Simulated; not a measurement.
`F/C=C/Br` + H₂S → `F/C=C\S` + HBr  (substitution at a C–Br bond)

Program: an electronic-structure code. Geometries: PBE0-D4/def2-TZVP. ΔE: electronic, gas phase. CCSD(T)/CBS is the MP2 limit (def2-TZVPP, def2-QZVPP) plus CCSD(T) − MP2 in def2-TZVPP, frozen cores. This one scheme is used for every species. Double bonds are as drawn, so ΔE can hold a change between cis and trans. DFT in def2-TZVPP. B3LYP here is the variant with VWN-RPA as its local correlation; programs differ in this. For Br outer-core shells are correlated without core-valence functions, which leaves a few kJ/mol of doubt a bond. Scalar relativity is left out up to krypton. Each species was taken in one conformer, which may not be the lowest.

```
             level  ΔE (kJ/mol)
        r2SCAN0-D4        -27.0
            r2SCAN        -27.5
             B3LYP        -23.0
SCS-MP2/def2-TZVPP        -18.8
```

What does CCSD(T)/CBS give? (An estimate is asked.)

The program gave: -23.1 kJ/mol. The listed levels differ from it by -3.9, -4.4, 0.1, 4.3 kJ/mol.

Largest T1 diagnostic among the species: 0.013.

At CCSD(T), def2-SVP lies −3.8 kJ/mol from the extrapolated value and def2-TZVPP +3.1 kJ/mol. Leaving LDA and LC-ωPBE aside and taking each functional with its dispersion term where it has one, the values, not all of them listed here, spread over 5.2 kJ/mol, from r2SCAN-D4 to B2PLYP. LDA lies −7.0 kJ/mol from PBE without D4.

CCSD(T)/CBS has its own doubt, a few kJ/mol and more with outer-core shells, so smaller differences from it don't rank the levels.

Wall-clock times of runs on species here (2 to 7 atoms): CCSD(T)/def2-SVP single point (4 runs), 0.15 to 4.5 s each; r2SCAN0-D4/def2-TZVPP single point (4 runs), 0.55 to 5.5 s each; PBE0-D4/def2-TZVP relaxation (4 runs), 0.6 to 26 s each; PBE0-D4/def2-TZVP vibrational analysis (4 runs), 2.9 to 92 s each. They ran on 2 threads of various AMD EPYC and Arm Neoverse processors (where recorded). Some hosts were shared, so the times are rough. The program was a development build.
